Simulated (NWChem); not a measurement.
System: GaH₂SF₃; SMILES of its parts S.[Ga]([F])([F])[F]

```xyz
7

Ga     0.0502    -0.5150    -0.0672
F      1.0149    -1.2482     1.1856
F     -1.6907    -0.4874     0.1317
F      0.6428    -0.5743    -1.7153
S      0.3512     1.9658     0.1952
H      0.5594     2.0675    -1.1390
H     -0.9884     2.1275     0.0820
```
Atoms are numbered in this order, from 1.

Computed with NWChem. STO-3G and 3-21G are far too small for this property and stand as cheap habits. All runs use the structure optimised with PBE0/def2-SVP. GIAO values for the isolated, static molecule; σ is the absolute isotropic shielding, δ = σ(reference) − σ with the isolated reference molecule computed at the same levels (19F: trichlorofluoromethane, 1H: tetramethylsilane).

For level LDA (Slater exchange, VWN5)/pcSseg-1:

```yaml
"σ Ga1 (ppm)": 1518.9
"δ F2 (rotor mean) (ppm)": -171.7
"σ S5 (ppm)": 650.4
"δ H6 (ppm)": 3.07
```

Question: Estimate the same quantities for level Hartree-Fock/STO-3G.

Answer: The σ Ga1 (ppm) comes out as 1604.9, the δ F2 (rotor mean) (ppm) is -216.7 and the σ S5 (ppm) comes out as 915.5. The δ H6 (ppm) is 1.53.
